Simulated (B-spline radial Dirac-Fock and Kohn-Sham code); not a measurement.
How core holes in Ac⁶⁺ decay

System: the Ac⁶⁺ ion, configuration [Xe] 4f14 5d10 6s2 6p3.

Input file task.json (cfg lists n, l and occupation; rrms is the nuclear radius in fm):

```json
{"items": [{
  "Z": 89,
  "q": 6,
  "cfg": [[1, 0, 2], [2, 0, 2], [2, 1, 6], [3, 0, 2], [3, 1, 6], [3, 2, 10], [4, 0, 2], [4, 1, 6], [4, 2, 10], [4, 3, 14], [5, 0, 2], [5, 1, 6], [5, 2, 10], [6, 0, 2], [6, 1, 3]],
  "A": 227,
  "rrms": 5.6697,
  "do": ["binding", "quiet", "decay"],
  "holes": ["K", "L1", "L2", "L3", "M1", "M2", "M3", "M4", "M5", "N1", "N2", "N3", "N4", "N5", "N6", "N7"]
}]}
```

Run with: `python xray_run.py task.json out`

Calculated with an atomic code on a B-spline grid, using independent-particle rates on relativistic LDA orbitals of the hole state (multipoles up to L = 3, Coulomb Auger matrix elements, transition energies from Dirac-Fock).

Partial widths are in eV. Coster-Kronig decay leaves a hole in the same principal shell; its rates are the weakest part of the model, often 1.5 to 2.5 times too large and more for N holes. Holes without an open Auger channel, or with an unreliable SCF state, are not listed.

```
hole  radiative   Auger  Coster-Kronig   total  fluorescence yield  lifetime (fs)
   K       79.4    1.95              0    81.4               0.976        0.00809
  L1       2.07    2.19           11.1    15.4               0.135         0.0429
  L2       3.59    3.08          0.831    7.49               0.478         0.0878
  L3       3.06    4.42              0    7.48               0.409         0.0880
  M1     0.0928    1.55           17.2    18.9             0.00491         0.0348
  M2      0.103    1.65           12.3    14.0             0.00734         0.0469
  M3      0.114    2.24           7.85    10.2              0.0112         0.0645
  M4      0.143    3.05        0.00768    3.20              0.0446          0.206
  M5      0.133    3.25              0    3.38              0.0393          0.195
  N1    0.00482   0.368           9.21    9.58            0.000503         0.0687
  N2    0.00645   0.385           12.7    13.1            0.000493         0.0503
  N3    0.00459   0.434           7.00    7.44            0.000617         0.0885
  N4    0.00328   0.555           4.44    5.00            0.000657          0.132
  N5    0.00259   0.625           4.84    5.47                   ?              ?
  N6   8.36e-05  0.0610              0  0.0611             0.00137           10.8
  N7   7.66e-05  0.0589              0  0.0590             0.00130           11.2
```

Question: What are the fluorescence yield and the lifetime of the N5 hole?

Answer: The yield is the radiative width over the total, 0.000474, and the lifetime is ħ/Γ = 0.120 fs.
